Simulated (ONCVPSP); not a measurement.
**Pseudopotential generation for Pu (Z = 94): ONCV, PBEsol, scalar-relativistic.**

The input file (ONCVPSP 4.0.1):

```
# ATOM AND REFERENCE CONFIGURATION
# atsym  z   nc   nv     iexc    psfile
  Pu 94.00   13    4  -116133      upf
#
#   n    l    f
    1    0    2.00
    2    0    2.00
    2    1    6.00
    3    0    2.00
    3    1    6.00
    3    2   10.00
    4    0    2.00
    4    1    6.00
    4    2   10.00
    4    3   14.00
    5    0    2.00
    5    1    6.00
    5    2   10.00
    5    3    6.00
    6    0    2.00
    6    1    6.00
    7    0    1.00
#
# PSEUDOPOTENTIAL AND OPTIMIZATION
# lmax
    3
#
#   l,   rc,      ep,       ncon, nbas, qcut
    0    2.30    0.00    4    7    6.60
    1    2.45    0.00    4    9    7.10
    2    1.70    0.20    5    9    6.60
    3    1.70    0.00    4    9   10.70
#
# LOCAL POTENTIAL
# lloc, lpopt,  rc(5),   dvloc0
    2    5    1.70    0.00
#
# VANDERBILT-KLEINMAN-BYLANDER PROJECTORs
# l, nproj, debl
    0    3    1.70
    1    1    3.90
    2    0    2.80
    3    2    2.00
#
# MODEL CORE CHARGE
# icmod, fcfact, rcfact
    1    0.25    0.00
#
# LOG DERIVATIVE ANALYSIS
# epsh1, epsh2, depsh
   -4.00    5.00    0.02
#
# OUTPUT GRID
# rlmax, drl
    6.00    0.01
#
# TEST CONFIGURATIONS
# ncnf
    4
# nvcnf
#   n    l    f
    4
    5    3    6.00
    6    0    2.00
    6    1    6.00
    7    0    2.00
#
    4
    5    3    6.00
    6    0    2.00
    6    1    6.00
    7    0    0.00
#
    4
    5    3    5.00
    6    0    2.00
    6    1    6.00
    7    0    0.00
#
    5
    5    3    6.00
    6    0    2.00
    6    1    6.00
    7    0    0.00
    7    1    2.00
#
```

Command:

```bash
oncvpsp.x < Pu.dat > Pu.out
```

The program printed (shortened: citation, most of the input echo, consistency checks and plot data are left out):

```
ONCVPSP  (Optimized Norm-Conservinng Vanderbilt PSeudopotential)
scalar-relativistic version 4.0.1

#   n    l    f        energy (Ha)
    1    0    2.00    -4.4972883E+03
    2    0    2.00    -8.4796797E+02
    2    1    6.00    -6.9851435E+02
    3    0    2.00    -2.1569594E+02
    3    1    6.00    -1.7446010E+02
    3    2   10.00    -1.4002340E+02
    4    0    2.00    -5.5762423E+01
    4    1    6.00    -4.2314262E+01
    4    2   10.00    -2.9242098E+01
    4    3   14.00    -1.5530755E+01
    5    0    2.00    -1.2621531E+01
    5    1    6.00    -8.4167506E+00
    5    2   10.00    -4.1179457E+00
    5    3    6.00    -2.9941581E-01
    6    0    2.00    -2.0322191E+00
    6    1    6.00    -1.0525468E+00
    7    0    1.00    -3.2826094E-01

Reference configufation results
  iterations    33
  all-electron total energy (Ha)   -2.95636980D+04

Begin loop to  construct optimized pseudo wave functions
and semi-local pseudopoentials for all angular momenta

   Wellstate for l =  0  n =  9
     eigenvalue =   1.3717
     asymptotic potential =   1.8717
     half-point radius =  5.1685

Calculating optimized projector #   1

 for l=   0

    Fraction of norm inside rc  0.959861
    Optimizing pswf for qcut=   6.60 a_B^-1,  ecut=  21.80 Ha
    Residual kinetic energy error=  9.24D-08 Ha

    Energy error per electron        Cutoff
         Ha          eV             Ha
         0.01000     0.27211        9.86
         0.00100     0.02721       12.95
         0.00010     0.00272       15.60
         0.00001     0.00027       17.75

Calculating optimized projector #   2

 for l=   0

    Fraction of norm inside rc  0.089096
    Optimizing pswf for qcut=   6.60 a_B^-1,  ecut=  21.80 Ha
    Residual kinetic energy error=  4.68D-08 Ha

    Energy error per electron        Cutoff
         Ha          eV             Ha
         0.01000     0.27211        8.22
         0.00100     0.02721       12.09
         0.00010     0.00272       15.19
         0.00001     0.00027       17.54

Calculating optimized projector #   3

 for l=   0

    Fraction of norm inside rc  0.107961
    Optimizing pswf for qcut=   6.60 a_B^-1,  ecut=  21.80 Ha
    Residual kinetic energy error=  3.72D-07 Ha

    Energy error per electron        Cutoff
         Ha          eV             Ha
         0.01000     0.27211       10.36
         0.00100     0.02721       13.88
         0.00010     0.00272       16.80
         0.00001     0.00027       19.00

Calculating optimized projector #   1

 for l=   1

    Fraction of norm inside rc  0.871677
    Optimizing pswf for qcut=   7.11 a_B^-1,  ecut=  25.26 Ha
    Residual kinetic energy error=  3.34D-09 Ha

    Energy error per electron        Cutoff
         Ha          eV             Ha
         0.01000     0.27211        8.79
         0.00100     0.02721       12.99
         0.00010     0.00272       16.04
         0.00001     0.00027       18.55

WARNING wellstate: moderately localized bound state found for n= 6 l=  2
WARNING scattering state with energy  0.05000000
WARNING will be used for the first projector

   Wellstate for l =  2  n =  7
     eigenvalue =   0.0500
     asymptotic potential =   0.5500
     half-point radius =  9.8927

Calculating optimized projector #   1

 for l=   2

    Fraction of norm inside rc  0.043174
    Optimizing pswf for qcut=   6.60 a_B^-1,  ecut=  21.75 Ha
    Residual kinetic energy error=  1.14D-03 Ha

    Energy error per electron        Cutoff
         Ha          eV             Ha
         0.01000     0.27211        4.28
         0.00100     0.02721       22.93
         0.00010     0.00272       92.61
         0.00001     0.00027      106.44

   Wellstate for l =  3  n =  7
     eigenvalue =   1.7006
     asymptotic potential =   2.2006
     half-point radius =  4.0092

Calculating optimized projector #   1

 for l=   3

    Fraction of norm inside rc  0.741696
    Optimizing pswf for qcut=  10.71 a_B^-1,  ecut=  57.31 Ha
    Residual kinetic energy error=  3.41D-07 Ha

    Energy error per electron        Cutoff
         Ha          eV             Ha
         0.01000     0.27211       35.68
         0.00100     0.02721       42.31
         0.00010     0.00272       47.62
         0.00001     0.00027       51.88

Calculating optimized projector #   2

 for l=   3

    Fraction of norm inside rc  0.077315
    Optimizing pswf for qcut=  10.71 a_B^-1,  ecut=  57.31 Ha
    Residual kinetic energy error=  7.85D-07 Ha

    Energy error per electron        Cutoff
         Ha          eV             Ha
         0.01000     0.27211       33.71
         0.00100     0.02721       41.73
         0.00010     0.00272       47.90
         0.00001     0.00027       52.68

Construct Vanderbilt / Kleinmman-Bylander projectors

B matrix Hermiticity error, ll=   0
   1   2    1.8695E-04
   1   3    3.6934E-04
   2   3   -7.5759E-05

  Orthonormal projector coefficients  2.9523E+01  4.0597E+00 -3.7334E+00

B matrix Hermiticity error, ll=   3
   1   2   -2.9476E-04

  Orthonormal projector coefficients -8.9834E+00 -4.2916E+00

Model core correction analysis
  based on d2Exc/dn_idn_j

d2excae - all-electron derivatives

   -1.383156D-02   -1.485313D-02   -1.139852D-02   -1.054652D-03
   -1.478524D-02   -2.122138D-02   -1.669989D-02   -1.141470D-03
   -1.135186D-02   -1.681591D-02   -1.780951D-02   -9.388608D-04
   -1.400332D-03   -1.490803D-03   -1.771324D-03   -4.169497D-04

d2excps - pseudofunction derivatives with no core correction

   -2.660692D-02   -2.453194D-02   -1.607480D-02   -2.043788D-03
   -2.446379D-02   -2.574908D-02   -1.902291D-02   -1.665344D-03
   -1.602797D-02   -1.914019D-02   -1.885661D-02   -1.199814D-03
   -2.392974D-03   -2.018184D-03   -2.040871D-03   -4.738150D-04

rms 2nd derivative error    5.180208E-03

Polynomial model core charge

d2excps - pseudofunction derivatives with core correction

   -1.597453D-02   -1.651108D-02   -1.273923D-02   -1.206711D-03
   -1.644332D-02   -1.934922D-02   -1.619763D-02   -1.029589D-03
   -1.269261D-02   -1.631359D-02   -1.750318D-02   -9.464887D-04
   -1.552284D-03   -1.378823D-03   -1.779015D-03   -4.069357D-04

rms 2nd derivative error    1.056539E-03

Pseudoatom total energy  -71.474778

Diagnostic tests using Vanderbilt-Kleinman-Bylander pseudopotentials
  1 or more projectors used as specified by nproj input data

   l    rcore       rmatch      e in        delta e   norm test  slope test

   0   2.3091934   2.3793055  -2.0322191   0.0000004   1.0001681   1.0001601
   0   2.3091934   2.3793055  -0.3282609   0.0000018   1.0000306   1.0000249
   0   2.3091934   2.3793055   1.3717391   0.0000240   1.0002292   1.0002292

   1   2.4515464   2.5259807  -1.0525468  -0.0000011   0.9999977   1.0000017

   2   1.7020147   1.7536915   0.0500000   0.0000124   1.0000027   1.0000027

   3   1.7020147   1.7536915  -0.2994158   0.0000034   1.0001952   1.0001873
   3   1.7020147   1.7536915   1.7005842   0.0000476   1.0003215   1.0003215

 Testing for bound ghosts
   n   l    E NL Schr. Eq   E Basis Diag.   E Cutoff

   1   0       -2.032219       -2.003777     49.68
   2   0       -0.328259       -0.313026     49.68

       1                       -1.975568     50.56  WARNING - GHOST(-)
   2   1       -1.052548       -1.046852     50.56

   4   3       -0.299412       -0.297268    170.42

 Testing for highly-localized positive-energy ghosts
       l    <radius>/rc     E Basis Diag.   E Cutoff

Test configuration 0

   n   l     f        eae           eps        diff
   1   0  2.0000-4497.28828682
   2   0  2.0000 -847.96797406
   2   1  6.0000 -698.51434802
   3   0  2.0000 -215.69594132
   3   1  6.0000 -174.46009749
   3   2 10.0000 -140.02339843
   4   0  2.0000  -55.76242275
   4   1  6.0000  -42.31426204
   4   2 10.0000  -29.24209795
   4   3 14.0000  -15.53075541
   5   0  2.0000  -12.62153089
   5   1  6.0000   -8.41675063
   5   2 10.0000   -4.11794573
   5   3  6.0000   -0.29941581   -0.29941239    3.42D-06
   6   0  2.0000   -2.03221914   -2.03221877    3.67D-07
   6   1  6.0000   -1.05254680   -1.05254787   -1.08D-06
   7   0  1.0000   -0.32826094   -0.32825910    1.84D-06

    Total energies and differences
      AE_ref= -2.95636980D+04  AE_tst= -2.95636980D+04  dif=  0.00D+00
      PS_ref= -7.14747780D+01  PS_tst= -7.14747780D+01  dif= -2.07D-12
      PSP excitation error=  2.07D-12

Test configuration 1

   n   l     f        eae           eps        diff
   1   0  2.0000-4497.06217032
   2   0  2.0000 -847.74296086
   2   1  6.0000 -698.28929059
   3   0  2.0000 -215.47194509
   3   1  6.0000 -174.23610172
   3   2 10.0000 -139.79936521
   4   0  2.0000  -55.53826321
   4   1  6.0000  -42.09007681
   4   2 10.0000  -29.01792127
   4   3 14.0000  -15.30668752
   5   0  2.0000  -12.39726927
   5   1  6.0000   -8.19224309
   5   2 10.0000   -3.89289157
   5   3  6.0000   -0.07340795   -0.07371885   -3.11D-04
   6   0  2.0000   -1.80368640   -1.80418663   -5.00D-04
   6   1  6.0000   -0.82369776   -0.82385306   -1.55D-04
   7   0  2.0000   -0.14272703   -0.14270697    2.01D-05

    Total energies and differences
      AE_ref= -2.95636980D+04  AE_tst= -2.95639316D+04  dif= -2.34D-01
      PS_ref= -7.14747780D+01  PS_tst= -7.17085506D+01  dif= -2.34D-01
      PSP excitation error=  1.61D-04

Test configuration 2

   n   l     f        eae           eps        diff
   1   0  2.0000-4497.55054525
   2   0  2.0000 -848.22868861
   2   1  6.0000 -698.77511090
   3   0  2.0000 -215.95529770
   3   1  6.0000 -174.71945034
   3   2 10.0000 -140.28280185
   4   0  2.0000  -56.02196453
   4   1  6.0000  -42.57382856
   4   2 10.0000  -29.50164730
   4   3 14.0000  -15.79016168
   5   0  2.0000  -12.88107620
   5   1  6.0000   -8.67656019
   5   2 10.0000   -4.37834871
   5   3  6.0000   -0.55964501   -0.55962856    1.64D-05
   6   0  2.0000   -2.29610051   -2.29576521    3.35D-04
   6   1  6.0000   -1.31474440   -1.31455420    1.90D-04

    Total energies and differences
      AE_ref= -2.95636980D+04  AE_tst= -2.95632699D+04  dif=  4.28D-01
      PS_ref= -7.14747780D+01  PS_tst= -7.10463729D+01  dif=  4.28D-01
      PSP excitation error= -3.03D-04

Test configuration 3

   n   l     f        eae           eps        diff
   1   0  2.0000-4498.07727283
   2   0  2.0000 -848.76383890
   2   1  6.0000 -699.30971886
   3   0  2.0000 -216.49924913
   3   1  6.0000 -175.26336451
   3   2 10.0000 -140.82639694
   4   0  2.0000  -56.56405802
   4   1  6.0000  -43.11554304
   4   2 10.0000  -30.04333430
   4   3 14.0000  -16.33281394
   5   0  2.0000  -13.41997603
   5   1  6.0000   -9.21213094
   5   2 10.0000   -4.90644037
   5   3  5.0000   -1.04278531   -1.06152025   -1.87D-02
   6   0  2.0000   -2.77312299   -2.79078183   -1.77D-02
   6   1  6.0000   -1.75539814   -1.76186948   -6.47D-03

    Total energies and differences
      AE_ref= -2.95636980D+04  AE_tst= -2.95624729D+04  dif=  1.23D+00
      PS_ref= -7.14747780D+01  PS_tst= -7.02426416D+01  dif=  1.23D+00
      PSP excitation error= -7.01D-03

Test configuration 4

psatom: WARNING lschvkbb convergence error n,l,iter=   3   1   2
ea(ii),et,emin,emax -3.510245E-01 -3.861270E-01 -3.861270E-01 -3.861270E-01
run_config: WARNING for fully non-local PS atom, stg. 2
 WARNING no output for configuration 5
```

Note: ghosts flagged at negative energy: p at -53.8 eV; no localised positive-energy state flagged. A true bound ghost makes a file unfit for plane-wave use.

The run took about 6.4 s on one core of a shared server CPU.
